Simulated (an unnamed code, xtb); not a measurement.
One start relaxed at several levels (xtb for GFN2-xTB, else the unnamed code in def2-TZVP with def2 ECPs; the unnamed code runs restricted): O4W, start arrangement: zigzag chain, atoms in the order O-O-W-O-O.

```xyz
5

O     -0.9507    -2.3209    -1.9200
O     -0.5134    -0.6297    -1.4471
W      0.0190    -0.2654     0.2436
O      0.4563     1.4257     0.7164
O      0.9887     1.7901     2.4071
```
Charge 0, spin multiplicity 1.

Bonds are judged by distance (1.2 times the sum of covalent radii, 1.32 for bridging hydrogen, 1.5 where pieces are held stiffly; atoms across a flat four-ring of two O, N, S or halogen bridges, and doubly bridged s-block atoms, are not joined).

```json
[
 {"level": "GFN2-xTB", "first stationary point": "minimum", "lowering from it (kcal/mol)": "0.0", "final structure": "planar, 6 bonds (4 O with 2 neighbours, 1 W with 4 neighbours)", "point group": "C2v", "O–O bonds (Å)": "1.424", "O–W bonds (Å)": "1.757 to 1.841", "lowest mode (cm⁻¹)": "178", "rough cost (core-s, shared machine)": "-"},
 {"level": "PBE0-D3(BJ)", "first stationary point": "minimum", "lowering from it (kcal/mol)": "0.0", "final structure": "planar, 6 bonds (4 O with 2 neighbours, 1 W with 4 neighbours)", "point group": "C2v", "O–O bonds (Å)": "1.449", "O–W bonds (Å)": "1.850 to 1.891", "lowest mode (cm⁻¹)": "120", "rough cost (core-s, shared machine)": "100"}
]
```

Spin–orbit coupling is left out, which matters for heavy atoms. The multiplicity was held at 1; other spin states were not compared, and one may lie lower.
GFN2-xTB: Another start of this set ends 54.7 kcal/mol lower at this level (three-dimensional, 5 bonds (2 O with 1 neighbour, 2 O with 2 neighbours, 1 W with 4 neighbours); C2v).
PBE0-D3(BJ): Another start of this set ends 106.2 kcal/mol lower at this level (three-dimensional, 5 bonds (2 O with 1 neighbour, 2 O with 2 neighbours, 1 W with 4 neighbours); C2v).
